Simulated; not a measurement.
Species: Br+. Configuration: [Ar] 3d10 4s2 4p4.

Method: scalar-relativistic Kohn-Sham, PBE, spin-polarised, spherical densities, point nucleus; open shells are filled with parallel spins first; computed with a radial shooting solver on a logarithmic mesh with Libxc functionals.

Energy parts (hartree):
total: -2605.98419
kinetic: 2662.41155
electron-nucleus: -6270.42956
Hartree: 1093.83226
exchange-correlation: -91.79843

Orbitals (lengths in bohr, moments of r in powers of bohr):
orbital  occ.  eigenvalue (hartree)       <r^4>
1s up       1             -489.8478  0.00001561
1s down     1             -489.8429  0.00001561
2s up       1             -64.10158    0.003102
2s down     1             -64.09899    0.003102
2p up       3             -56.58617    0.002250
2p down     3             -56.58161    0.002250
3s up       1              -9.16011      0.1946
3s down     1              -9.15388      0.1941
3p up       3              -6.78705      0.2360
3p down     3              -6.78002      0.2349
3d up       5              -2.86365      0.4106
3d down     5              -2.85455      0.4010
4s up       1              -1.14496       14.56
4s down     1              -1.07803       14.85
4p up       3              -0.66952       32.23
4p down     1              -0.60347       35.51

The highest occupied level is 4p down at -16.421 eV. The density falls to 0.001 e/bohr^3 at r = 3.81 bohr. For comparison, the ionisation energy in NIST's Atomic Spectra Database is 21.591 eV (measured). In exact Kohn-Sham theory the highest level is minus the ionisation energy, but local and semilocal functionals leave it too shallow, through self-interaction and a potential that decays too fast; potentials with the right tail come closer.

Time and hardware: the run behind this took 0.2 s on one thread (processor not recorded).
